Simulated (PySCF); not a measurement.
Can point charges reproduce the dipole moment of `n1sc(nc1C#C)N=C`?

Coordinates (GFN2-xTB, Å) and charges (e) from the PBE0/pcSseg-1 density (PySCF):

```json
{"atom": "C1", "x": "3.601", "y": "0.270", "z": "-0.130", "Mulliken": "-0.2809", "IAO": "-0.1893", "Hirshfeld": "-0.0759", "ESP-fitted": "-0.1774"}
{"atom": "C2", "x": "2.473", "y": "-0.136", "z": "-0.062", "Mulliken": "+0.4942", "IAO": "-0.0211", "Hirshfeld": "-0.0453", "ESP-fitted": "-0.3589"}
{"atom": "C3", "x": "1.146", "y": "-0.608", "z": "0.002", "Mulliken": "+0.1209", "IAO": "+0.2000", "Hirshfeld": "+0.0962", "ESP-fitted": "+0.8095"}
{"atom": "N4", "x": "0.884", "y": "-1.890", "z": "0.112", "Mulliken": "-0.4891", "IAO": "-0.4598", "Hirshfeld": "-0.1968", "ESP-fitted": "-0.4839"}
{"atom": "S5", "x": "-0.718", "y": "-2.148", "z": "0.124", "Mulliken": "+0.4061", "IAO": "+0.4705", "Hirshfeld": "+0.1702", "ESP-fitted": "+0.1428"}
{"atom": "C6", "x": "-1.012", "y": "-0.404", "z": "0.019", "Mulliken": "+0.1759", "IAO": "+0.1018", "Hirshfeld": "+0.0860", "ESP-fitted": "+0.4307"}
{"atom": "N7", "x": "-2.266", "y": "0.067", "z": "-0.122", "Mulliken": "-0.4213", "IAO": "-0.2365", "Hirshfeld": "-0.1351", "ESP-fitted": "-0.4629"}
{"atom": "C8", "x": "-2.765", "y": "1.041", "z": "0.497", "Mulliken": "+0.0574", "IAO": "-0.0658", "Hirshfeld": "+0.0532", "ESP-fitted": "+0.2155"}
{"atom": "N9", "x": "0.101", "y": "0.254", "z": "-0.038", "Mulliken": "-0.3846", "IAO": "-0.3206", "Hirshfeld": "-0.1867", "ESP-fitted": "-0.5268"}
{"atom": "H10", "x": "4.587", "y": "0.625", "z": "-0.187", "Mulliken": "+0.0576", "IAO": "+0.2096", "Hirshfeld": "+0.1014", "ESP-fitted": "+0.2622"}
{"atom": "H11", "x": "-3.767", "y": "1.343", "z": "0.228", "Mulliken": "+0.1390", "IAO": "+0.1710", "Hirshfeld": "+0.0697", "ESP-fitted": "+0.0856"}
{"atom": "H12", "x": "-2.262", "y": "1.585", "z": "1.296", "Mulliken": "+0.1248", "IAO": "+0.1403", "Hirshfeld": "+0.0632", "ESP-fitted": "+0.0636"}
```

Form Σ q r in debye for every column and set it beside the full dipole.

The full density gives (-2.04, 1.82, 1.17) D, 2.97 D in size; dipole vectors point from the negative to the positive end.

```tsv
scheme	μx	μy	μz	size (D)	share of the full size (%)	angle to the full dipole (°)
Mulliken	-1.62	0.57	1.36	2.19	74	24
IAO	-3.20	0.31	1.08	3.39	114	34
Hirshfeld	-2.20	0.74	0.68	2.42	81	23
ESP-fitted	-2.06	1.83	1.23	3.02	102	1
```

Which set comes closest?

Length of the difference vector: ESP-fitted 0.06 D, Hirshfeld 1.19 D, Mulliken 1.33 D, IAO 1.90 D. Closest: ESP-fitted. ESP charges are fitted to the potential around the molecule, whose slowest-falling term is the dipole's. 

What is left for the Hirshfeld atoms' own dipoles?

The shares of the density sum to the whole, so what Σ q r misses lies in dipoles about the nuclei. The atomic dipoles sum to (-2.04, 1.82, 1.17) − (-2.20, 0.74, 0.68) = (0.16, 1.08, 0.49) D, 1.19 D in size.

With the origin at the mean of the coordinates, (0.000, 0.000, 0.145) Å, which are the largest single terms, by size, of the ESP-fitted dipole along the direction of the full one?

C3 -4.72, N4 +4.13, H10 -3.65, N7 -3.32, C2 +3.21 D; all 12 atoms together +3.02 D. The single terms depend on the origin, their sum doesn't.

Give the size of the full dipole in other units.

2.97 D = 1.170 au = 0.619 e·Å = 9.92 × 10⁻³⁰ C·m.

Geometry: GFN2-xTB, one conformer, isolated molecule.

These values come from a run that also computed NMR shieldings. Time: 28 s wall; peak memory 0.86 GiB. Hardware: one thread, Arm Neoverse V1 (aarch64), shared host.

The values belong to the conformer `[CH:1]#[C:2][c:3]1[n:4][s:5][c:6]([N:7]=[CH2:8])[n:9]1`: S5–C6–N7–C8 136°.
